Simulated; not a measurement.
Computed with an electronic-structure code on PBE0-D4/def2-TZVP structures; ΔE is electronic, products minus reactants. CCSD(T)/CBS is the MP2 limit (def2-TZVPP, def2-QZVPP) plus CCSD(T) − MP2 in def2-TZVPP, frozen cores. DFT in def2-TZVPP. For Ge outer-core shells are correlated without core-valence functions, which leaves a few kJ/mol of doubt a bond. Scalar relativity is left out up to krypton. One conformer a species, not always the lowest.

Consider the cleavage of the Al–Si bond: `CB(O)[SiH2][AlH2]` + `N[SiH2][GeH3]` → `[AlH2][NH][SiH2][GeH3]` + `CB(O)[SiH3]`.

CCSD(T)/CBS gives -99.3 kJ/mol.

Question: Another level gave -96.1 kJ/mol. Which?
A. PBE/def2-TZVPP
B. MP2/def2-TZVPP
C. BLYP/def2-TZVPP
D. CCSD(T)/def2-TZVPP

Answer: C. BLYP -96.1, MP2/def2-TZVPP -107.9, PBE -79.0, CCSD(T)/def2-TZVPP -100.4 kJ/mol.

Largest T1 diagnostic among the species: 0.014.

Leaving LDA and LC-ωPBE aside and taking each functional with its dispersion term where it has one, the values, not all of them listed here, spread over 24.7 kJ/mol, from CAM-B3LYP-D4 to PBE-D4. LDA lies −4.1 kJ/mol from PBE without D4. From BLYP to BHLYP (50 % exact exchange), in def2-TZVPP and without D4, ΔE moves by −7.4 kJ/mol. At CCSD(T), def2-SVP lies −5.6 kJ/mol from the extrapolated value and def2-TZVPP −1.0 kJ/mol.

CCSD(T)/CBS has its own doubt, a few kJ/mol and more with outer-core shells, so smaller differences from it don't rank the levels.

Wall times of runs on species here (10 to 13 atoms): PBE-D4/def2-TZVPP single point (4 runs), 2.2 to 3.7 s each; CAM-B3LYP-D4/def2-TZVPP single point (4 runs), 4.5 to 6.5 s each; MP2/def2-QZVPP single point (4 runs), 25 to 36 s each; PBE0-D4/def2-TZVP vibrational analysis (4 runs), 2.5 to 3.4 min each. They ran on 2 to 4 threads of various Arm Neoverse and Intel Xeon processors (where recorded). Some hosts were shared, and the program was a development build.
